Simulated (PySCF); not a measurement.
**Static response to an electric field**

Species: C₅H₁₂OSi.
Numbering: `[CH3:1][SiH:2]1[CH2:3][CH2:4][O:5][CH2:6][CH2:7]1` (hydrogens: H8, H9, H10 on C1; H11 on Si2; H12, H13 on C3; H14, H15 on C4; H16, H17 on C6; H18, H19 on C7)

Geometry (GFN2-xTB, Å), atoms numbered from 1 in this order:
```
atom  x, y, z in Å
C1     2.6527    0.0584    0.0211
Si2    0.8405    0.0367   -0.5351
C3    -0.1577    1.4760    0.2108
C4    -1.6485    1.1466    0.1243
O5    -2.0001   -0.0674    0.7438
C6    -1.5963   -1.2234    0.0494
C7    -0.0919   -1.4909    0.1146
H8     3.1512    0.9570   -0.3247
H9     2.7451    0.0245    1.1020
H10    3.1900   -0.7925   -0.3825
H11    0.7430    0.0839   -2.0082
H12    0.1027    1.6236    1.2598
H13    0.0192    2.4207   -0.3018
H14   -1.9585    1.1271   -0.9327
H15   -2.2412    1.9065    0.6429
H16   -2.1530   -2.0402    0.5196
H17   -1.9102   -1.1516   -1.0042
H18    0.1253   -2.3915   -0.4584
H19    0.1776   -1.6943    1.1519
```

Level: CAM-B3LYP/def2-SVPD (PySCF), static field, nuclei fixed, core orbitals frozen in the response. The polarisability tensor in these axes (au):

```
x   96.87  0.24 -1.26
y    0.24 87.78  0.32
z   -1.26  0.32 76.89
```

Problem. Diagonalise the tensor; give its mean and Δα, where Δα² is half the sum of the squared differences of the eigenvalues.

Solution. Principal values 76.80, 87.78 and 96.96 au; mean 87.18 au = 12.92 Å³ = 14.37 × 10⁻⁴⁰ C²·m²/J; Δα = 17.48 au (20 % of the mean).

Problem. What is the dipole moment, and where does it point?

Solution. (1.13, 0.04, -0.68) D, 1.32 D in size, pointing from the negative to the positive side. Measured along this direction, the outermost atoms are H15, H16 and O5 at the negative end and H10 and H8 at the positive end.

Problem. Find the Langevin capture rate constant for NH4+ (18.034 u) meeting this molecule (116.066 u), k = 2.342 × 10⁻⁹ cm³/s × √(α in Å³ / reduced mass in u).

Solution. The reduced mass is 15.61 u, so k = 2.13 × 10⁻⁹ cm³/s. The formula leaves out the permanent dipole, which adds to the capture rate.

Problem. What depolarisation ratio follows for Rayleigh scattering of linearly polarised light, taking the static tensor?

Solution. ρ = 3Δα²/(45ᾱ² + 4Δα²) = 916.2/(342015 + 1221.5) = 0.00267.

Problem. What would n − 1 = 2πNα be for an ideal gas of these molecules at 298.15 K and 1 atm, electronic part alone?

Solution. N = p/kT = 2.4615 × 10¹⁹ cm⁻³, so n − 1 = 2π × N × 12.92 × 10⁻²⁴ cm³ = 1998 × 10⁻⁶ at long wavelengths, for an ideal gas.

Problem. Traceless (Buckingham) quadrupole moment about the centre of nuclear charge: eigenvalues?

Solution. -7.02, 1.33, 5.69 D·Å. The values depend on the origin, since the dipole doesn't vanish. The electronic extent ⟨r²⟩ about the same centre is 1023 bohr², a root-mean-square distance of 2.12 Å for the 64 electrons.

Geometry: GFN2-xTB, one conformer, isolated molecule.

The run behind these numbers computed excited states as well. Time: 62 s; peak memory 1.2 GiB. Hardware: one thread of an Intel Xeon Platinum 8375C at 2.90 GHz, no GPU, shared host with 32 logical CPUs at a one-minute load of 18.
